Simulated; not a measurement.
Reactions of `[CH3][GeH]([CH3])[SiH3]`.

Gas-phase electronic energies from the program, PBE0-D4/def2-TZVP geometries. CBS: MP2 limit from def2 TZ/QZ plus the TZ coupled-cluster correction, frozen cores. This one scheme is used for every species. DFT in def2-TZVPP. Elements past krypton have def2 core potentials. For Ge, Se, Sn, Te, Ti outer-core shells are correlated without core-valence functions, which leaves a few kJ/mol of doubt a bond. Scalar relativity is left out up to krypton. One conformer a species, not always the lowest.

```tsv
reaction	MP2/CBS(def2) (kJ/mol)	PBE-D4 (kJ/mol)
`[CH3][GeH]([CH3])[SiH3]` + `FC(S)=[Se]` → `[CH3][GeH]([SiH3])[SH]` + `CC(F)=[Se]`	-72	-64
`[CH3][GeH]([CH3])[SiH3]` + `CB(N)O` → `CB(N)O[SiH3]` + `[CH3][GeH2][CH3]`	-78	-53
`[CH3][GeH]([CH3])[SiH3]` + `C#CO` → `C#CO[SiH3]` + `[CH3][GeH2][CH3]`	-80	-53
`[CH3][GeH]([CH3])[SiH3]` + `C[O][Ti]([Cl])([Cl])[Cl]` → `C[O][GeH]([CH3])[SiH3]` + `[CH3][Ti]([Cl])([Cl])[Cl]`	136	142
`[CH3][GeH]([CH3])[SiH3]` + `C[NH][AlH][OH]` → `C[NH][AlH][O][SiH3]` + `[CH3][GeH2][CH3]`	-101	-75
`[CH3][GeH]([CH3])[SiH3]` + `BN[SiH2]F` → `BN([SiH3])[SiH2]F` + `[CH3][GeH2][CH3]`	-29	-6
`[CH3][GeH]([CH3])[SiH3]` + `[SiH3]SS` → `[SiH3]SS[SiH3]` + `[CH3][GeH2][CH3]`	-53	-38
`[CH3][GeH]([CH3])[SiH3]` + `[CH3][AlH][TeH]` → `[SiH3][CH2][AlH][TeH]` + `[CH3][GeH2][CH3]`	0	14
`[CH3][GeH]([CH3])[SiH3]` + `[NH2][SnH]([OH])[SH]` → `[CH3][GeH]([SiH3])[SH]` + `[CH3][SnH]([NH2])[OH]`	11	14
`[CH3][GeH]([CH3])[SiH3]` + `CSP` → `[CH3][GeH]([SiH3])[PH2]` + `CSC`	13	8
```

Problem. Give the CCSD(T)/CBS values in the same order. (Best estimate.)

Solution. Computed: -76, -75, -75, 130, -97, -24, -46, 3, 12, 11 kJ/mol.

Largest T1 diagnostic: 0.024, for `C[O][Ti]([Cl])([Cl])[Cl]`.

Wall-clock times of runs on species here (5 to 15 atoms): PBE-D4/def2-TZVPP single point (25 runs), 0.5 to 8 s each on 2 to 8 threads, plus one NVIDIA H100 GPU for one of the runs; PBE0-D4/def2-TZVP vibrational analysis (17 runs), 10 s to 4.6 min each on 2 to 8 threads, plus one NVIDIA H100 GPU for one of the runs. They ran on various AMD EPYC, Arm Neoverse and Intel Xeon processors (where recorded). Some hosts and some GPUs were shared with other jobs. The program was a development build.
